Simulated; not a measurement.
Q: Predict a relaxed structure of fac-ScBr3(THF)3 (C₁₂H₂₄Br₃O₃Sc), charge 0, singlet, at r2SCAN-D4/def2-SVP.

A: 
Cartesian coordinates in Å:
```
Br -0.024 -2.491 2.700
Br -3.062 -0.035 2.031
Br -2.207 -2.881 -0.586
C -1.124 1.896 -0.463
C -1.936 2.676 -1.482
C -3.232 1.867 -1.511
C -2.719 0.439 -1.463
C 0.693 -0.978 -1.903
C 1.769 -1.797 -2.596
C 1.580 -3.159 -1.930
C 1.337 -2.776 -0.481
C 1.764 0.445 1.324
C 2.384 1.386 2.342
C 1.496 1.133 3.560
C 0.116 1.040 2.936
O -1.478 0.509 -0.689
O 0.668 -1.475 -0.542
O 0.341 0.484 1.600
Sc -1.092 -1.117 0.855
H -0.033 1.994 -0.574
H -1.409 2.161 0.570
H -2.076 3.727 -1.185
H -1.442 2.660 -2.470
H -3.831 2.076 -0.609
H -3.856 2.057 -2.397
H -3.396 -0.264 -0.959
H -2.463 0.042 -2.461
H 0.891 0.104 -1.869
H -0.300 -1.152 -2.352
H 1.636 -1.816 -3.688
H 2.771 -1.390 -2.377
H 0.685 -3.660 -2.334
H 2.441 -3.834 -2.044
H 0.684 -3.470 0.063
H 2.273 -2.639 0.089
H 1.917 0.739 0.275
H 2.113 -0.593 1.466
H 3.448 1.166 2.516
H 2.299 2.435 2.007
H 1.757 0.168 4.027
H 1.556 1.921 4.326
H -0.575 0.374 3.470
H -0.364 2.027 2.806
```
Point group C3 (tolerance 0.1 Å). The metal has 6 neighbours: Br 2.54 Å, Br 2.54 Å, Br 2.54 Å, O 2.28 Å, O 2.27 Å, O 2.27 Å. This is one stationary point.

Single mean-field runs in def2-SVP are fitted with def2-universal-jkfit. Another isomer (singlet) lies 0.15 eV lower at PBE0-D4/def2-TZVP; other spin states weren't run for this one.

Run time: the r2SCAN-D4/def2-SVP relaxation behind this (43 atoms in its input) took 34 s (wall time) on one NVIDIA H100 GPU, with 4 threads of AMD EPYC 7R13. The command was `dft run in.yaml --threads 4 --pin off --events-out ev --progress --plain --max-ram 46080MiB --backend cuda --devices 0, --max-vram 37GiB`. The host and GPU were shared with other jobs. The program was a development build.
